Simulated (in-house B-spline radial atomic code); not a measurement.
Orbital energies and mean radii along the 110-electron series, configuration [Rn] 5f14 6d9 7s1. The effective charge is n√(-2ε), a non-relativistic measure. Computed with a B-spline radial code for spherical atoms: Dirac-Hartree-Fock, average of the configuration, finite nuclei.

For ions that NIST doesn't list, the configuration is carried over from the isoelectronic series.

```json
{"ion": "Ds", "Z": "110", "energy of 7s1/2 (Eh)": "-0.39839", "mean radius of 7s1/2 (bohr)": "2.7152", "energy of 6d5/2 (Eh)": "-0.33107", "mean radius of 6d5/2 (bohr)": "1.9913", "energy of 6d3/2 (Eh)": "-0.42224", "mean radius of 6d3/2 (bohr)": "1.81", "energy of 5f5/2 (Eh)": "-2.6506", "mean radius of 5f5/2 (bohr)": "0.74343", "effective charge of 7s1/2": "6.2484"}
{"ion": "Rg+", "Z": "111", "energy of 7s1/2 (Eh)": "-0.74814", "mean radius of 7s1/2 (bohr)": "2.4506", "energy of 6d5/2 (Eh)": "-0.73602", "mean radius of 6d5/2 (bohr)": "1.8041", "energy of 6d3/2 (Eh)": "-0.84373", "mean radius of 6d3/2 (bohr)": "1.672", "energy of 5f5/2 (Eh)": "-3.3524", "mean radius of 5f5/2 (bohr)": "0.72209", "effective charge of 7s1/2": "8.5626"}
{"ion": "Cn2+", "Z": "112", "energy of 7s1/2 (Eh)": "-1.152", "mean radius of 7s1/2 (bohr)": "2.2547", "energy of 6d5/2 (Eh)": "-1.2051", "mean radius of 6d5/2 (bohr)": "1.6733", "energy of 6d3/2 (Eh)": "-1.3323", "mean radius of 6d3/2 (bohr)": "1.5653", "energy of 5f5/2 (Eh)": "-4.1412", "mean radius of 5f5/2 (bohr)": "0.70212", "effective charge of 7s1/2": "10.625"}
{"ion": "Fl4+", "Z": "114", "energy of 7s1/2 (Eh)": "-2.0955", "mean radius of 7s1/2 (bohr)": "1.9739", "energy of 6d5/2 (Eh)": "-2.2974", "mean radius of 6d5/2 (bohr)": "1.4894", "energy of 6d3/2 (Eh)": "-2.4689", "mean radius of 6d3/2 (bohr)": "1.4062", "energy of 5f5/2 (Eh)": "-5.9288", "mean radius of 5f5/2 (bohr)": "0.66579", "effective charge of 7s1/2": "14.33"}
{"ion": "Mc5+", "Z": "115", "energy of 7s1/2 (Eh)": "-2.6287", "mean radius of 7s1/2 (bohr)": "1.8667", "energy of 6d5/2 (Eh)": "-2.9107", "mean radius of 6d5/2 (bohr)": "1.4195", "energy of 6d3/2 (Eh)": "-3.1067", "mean radius of 6d3/2 (bohr)": "1.3437", "energy of 5f5/2 (Eh)": "-6.9143", "mean radius of 5f5/2 (bohr)": "0.64922", "effective charge of 7s1/2": "16.05"}
{"ion": "Lv6+", "Z": "116", "energy of 7s1/2 (Eh)": "-3.2005", "mean radius of 7s1/2 (bohr)": "1.7741", "energy of 6d5/2 (Eh)": "-3.5647", "mean radius of 6d5/2 (bohr)": "1.3589", "energy of 6d3/2 (Eh)": "-3.7867", "mean radius of 6d3/2 (bohr)": "1.2889", "energy of 5f5/2 (Eh)": "-7.9558", "mean radius of 5f5/2 (bohr)": "0.63359", "effective charge of 7s1/2": "17.71"}
{"ion": "Ts7+", "Z": "117", "energy of 7s1/2 (Eh)": "-3.8099", "mean radius of 7s1/2 (bohr)": "1.6925", "energy of 6d5/2 (Eh)": "-4.2575", "mean radius of 6d5/2 (bohr)": "1.3055", "energy of 6d3/2 (Eh)": "-4.507", "mean radius of 6d3/2 (bohr)": "1.2401", "energy of 5f5/2 (Eh)": "-9.0506", "mean radius of 5f5/2 (bohr)": "0.6188", "effective charge of 7s1/2": "19.323"}
{"ion": "Og8+", "Z": "118", "energy of 7s1/2 (Eh)": "-4.4563", "mean radius of 7s1/2 (bohr)": "1.6199", "energy of 6d5/2 (Eh)": "-4.9876", "mean radius of 6d5/2 (bohr)": "1.2578", "energy of 6d3/2 (Eh)": "-5.266", "mean radius of 6d3/2 (bohr)": "1.1961", "energy of 5f5/2 (Eh)": "-10.197", "mean radius of 5f5/2 (bohr)": "0.60479", "effective charge of 7s1/2": "20.898"}
```

(1) How does the screening of 7s1/2 change?

## Answers

(1) Z less the effective charge goes from 103.75 at Z = 110 to 97.10 at Z = 118.

Timing: 8 timed runs behind this took 1.9 to 3.8 s of wall time each (median 2.1 s), on one thread (processor not recorded).
